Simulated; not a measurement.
Input:

Input:
```yaml
crystal:
  periodic: [false, false, false]
  atoms:
    - {symbol: Pb, position_ang: [-0.00000000, -0.00000000, -0.78916918]}
    - {symbol: Br, position_ang: [0.00000000, 0.00000000, 1.84891064]}
basis:
  gaussian:
    orbitals: def2-TZVP
hamiltonian:
  xc: {name: PBE}
magnetization: {spin_polarized: true, initial_magnetization: 1}
relax: {f_tol: 0.003, max_steps: 100}
```

**Question.** What final total energy does it print?

**Answer.** -2766.71850 Eh (PBE/def2-TZVP). The basis has 98 functions.
